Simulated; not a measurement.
Input and output for `C[S][Hf]([Cl])([S]C)[S]C`.

```yaml
crystal:
  periodic: [false, false, false]
  atoms:
    - {symbol: C, position_ang: [0.468230, -2.425313, -1.607310]}
    - {symbol: S, position_ang: [0.987149, -1.304277, 0.196561]}
    - {symbol: Hf, position_ang: [-0.815004, 0.118518, -0.022587]}
    - {symbol: Cl, position_ang: [-2.889303, -0.651888, -0.485305]}
    - {symbol: S, position_ang: [-0.214200, 1.573132, -2.058414]}
    - {symbol: C, position_ang: [1.559875, 2.128329, -1.183807]}
    - {symbol: S, position_ang: [-1.085199, 1.371038, 1.779134]}
    - {symbol: C, position_ang: [-1.664942, 0.231818, 2.529051]}
    - {symbol: H, position_ang: [1.551743, -2.056022, -1.995271]}
    - {symbol: H, position_ang: [0.306434, -3.022183, -1.292569]}
    - {symbol: H, position_ang: [0.176918, -1.742434, -2.288263]}
    - {symbol: H, position_ang: [2.360290, 1.650629, -1.918569]}
    - {symbol: H, position_ang: [1.632864, 1.797894, -0.253775]}
    - {symbol: H, position_ang: [1.739897, 3.211740, -1.251760]}
    - {symbol: H, position_ang: [-0.765950, -0.234670, 3.706624]}
    - {symbol: H, position_ang: [-2.277743, 0.241781, 2.969667]}
    - {symbol: H, position_ang: [-1.691521, -1.078085, 2.157608]}
basis:
  gaussian: {orbitals: def2-TZVPP, nuclear_model: gaussian}
hamiltonian: {xc: {name: r2SCAN0}}
accuracy: high
output: {forces: true}
```

```sh
$ dft run in.yaml --threads 4 --pin off --events-out ev --progress --plain --max-ram 66560MiB --backend cuda --devices 0, --max-vram 37GiB
```

It prints (some lines left out):

```
Functional definition: r2SCAN0
7748 factors; integrals over basis functions are off by at most 4.2e-6 eV
mean field evaluation 1: about -49561.3046 eV, gradient 8.6e1 eV
mean field evaluation 2: about -49548.7704 eV, gradient 1.0e2 eV
mean field evaluation 4: about -49578.0048 eV, gradient 8.8e0 eV
mean field evaluation 8: about -49578.5350 eV, gradient 1.3e0 eV
mean field evaluation 16: about -49578.5396 eV, gradient 4.1e-4 eV
mean field -49578.53959200 eV, -1821.9777244650 hartree, gradient 3.3e-8 eV, S^2 0.000000; 0 other end points of the search recorded, 0 dependent functions left out
reference -49578.53959295 eV, -1821.9777244999 hartree; 52, 52 occupied and 391, 391 virtual orbitals, 7748 factors
Total energy: -49578.53959295 eV, -1821.9777244999 hartree
Atom 0 at     0.468230    -2.425313    -1.607310 Å, force    17.665125    45.146147   -18.810910 eV/Å
Atom 1 at     0.987149    -1.304277     0.196561 Å, force     0.516068    -2.314159    -1.276055 eV/Å
Atom 2 at    -0.815004     0.118518    -0.022587 Å, force     0.458782    -0.003914    -4.559259 eV/Å
Atom 3 at    -2.889303    -0.651888    -0.485305 Å, force    -1.571107    -0.862395    -0.603974 eV/Å
Atom 4 at    -0.214200     1.573132    -2.058414 Å, force     1.794175     0.204115     2.392997 eV/Å
Atom 5 at     1.559875     2.128329    -1.183807 Å, force     0.163055     0.356546    -7.141361 eV/Å
Atom 6 at    -1.085199     1.371038     1.779134 Å, force     4.275816    11.962730    -3.013378 eV/Å
Atom 7 at    -1.664942     0.231818     2.529051 Å, force    24.580193   -15.105681    -9.354085 eV/Å
Atom 8 at     1.551743    -2.056022    -1.995271 Å, force    -1.602632    -2.796014     1.329395 eV/Å
Atom 9 at     0.306434    -3.022183    -1.292569 Å, force   -11.719359   -42.547364    20.880041 eV/Å
Atom 10 at     0.176918    -1.742434    -2.288263 Å, force    -3.493037     1.376178    -1.657970 eV/Å
Atom 11 at     2.360290     1.650629    -1.918569 Å, force    -1.787172     0.792355     1.962820 eV/Å
Atom 12 at     1.632864     1.797894    -0.253775 Å, force     0.305518    -1.573497     3.893931 eV/Å
Atom 13 at     1.739897     3.211740    -1.251760 Å, force    -0.752740    -0.486287     0.055132 eV/Å
Atom 14 at    -0.765950    -0.234670     3.706624 Å, force    -2.001212     1.139202    -2.680405 eV/Å
Atom 15 at    -2.277743     0.241781     2.969667 Å, force   -27.109422     1.057276    18.432390 eV/Å
Atom 16 at    -1.691521    -1.078085     2.157608 Å, force     0.277951     3.654760     0.150691 eV/Å
Dipole moment:     0.255926    -0.285510     0.162034 e Å
```

It took 16 s on 4 threads of an AMD EPYC 7R13 on a shared host and a share of an NVIDIA H100 80 GB, with 2 GiB of host memory at the peak.
